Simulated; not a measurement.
Excited configurations of Ac IV: one electron is placed in a higher orbital outside [Hg] 6p5. The ground configuration is [Rn]. Method: Dirac Kohn-Sham, PBEsol, spin-unpolarised, spherical densities, point nucleus; open shells fill j = l - 1/2 first; computed with a radial shooting solver on a logarithmic mesh with Libxc functionals. Excitation = E - E(ground); binding = E(ion) - E, where the ion is the core of charge +4; n* = 4/sqrt(2 binding) in atomic units, and the quantum defect is n - n*.

[
 {"outer orbital": "5f5/2", "excitation (eV)": "18.433", "binding (eV)": "26.379", "n*": "2.873", "quantum defect": "2.127", "eigenvalue (eV)": "-20.264", "<r> (bohr)": "1.727"},
 {"outer orbital": "6d3/2", "excitation (eV)": "18.352", "binding (eV)": "26.460", "n*": "2.868", "quantum defect": "3.132", "eigenvalue (eV)": "-22.311", "<r> (bohr)": "2.632"},
 {"outer orbital": "7s1/2", "excitation (eV)": "19.734", "binding (eV)": "25.078", "n*": "2.946", "quantum defect": "4.054", "eigenvalue (eV)": "-22.065", "<r> (bohr)": "3.398"},
 {"outer orbital": "7p1/2", "excitation (eV)": "24.077", "binding (eV)": "20.735", "n*": "3.240", "quantum defect": "3.760", "eigenvalue (eV)": "-18.185", "<r> (bohr)": "3.870"},
 {"outer orbital": "7d3/2", "excitation (eV)": "30.990", "binding (eV)": "13.822", "n*": "3.969", "quantum defect": "3.031", "eigenvalue (eV)": "-12.127", "<r> (bohr)": "5.419"},
 {"outer orbital": "7f5/2", "excitation (eV)": "36.329", "binding (eV)": "8.483", "n*": "5.066", "quantum defect": "1.934", "eigenvalue (eV)": "-7.390", "<r> (bohr)": "8.346"}
]

The Delta-SCF ionisation energy is 44.812 eV (NIST Atomic Spectra Database: 45 eV, semi-empirical). Self-interaction in the functional shifts the binding energies and quantum defects, so they are the method's values and not measured ones. Spin polarisation and multiplet splitting are left out, so open shells lie too high by an amount that depends on their filling.

Beside tabulated values, note that spin-unpolarised runs miss the spin-polarisation part of the exchange energy of open shells.

Time and hardware: 8 timed runs behind this took 0.25 to 0.28 s of wall time each (median 0.27 s), on one thread (processor not recorded).
